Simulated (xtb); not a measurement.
C3H8BCl, SMILES B(Cl)C(C)C. All values are semi-empirical tight-binding results from xtb (GFN2-xTB unless named), good for trends rather than for accurate numbers. Geometry optimised at GFN2-xTB. One conformer was computed; it need not be the lowest.

**Question.** Estimate the properties. (The exact figures need the calculation; the answer reports its results.)

**Answer.** 
```
Item                                                   Value
---------------------------------------------  -------------
orbital gap                                          3.90 eV
dipole moment                                         1.54 D
zero-point energy                              66.4 kcal/mol
G − E(el) at 298.15 K (modified RRHO)          47.1 kcal/mol
static polarisability (D4 model)                  63.6 bohr³
solvation energy, GFN2-xTB/ALPB(water)         -1.1 kcal/mol
solvation energy, GFN2-xTB/ALPB(acetonitrile)  -3.9 kcal/mol
```
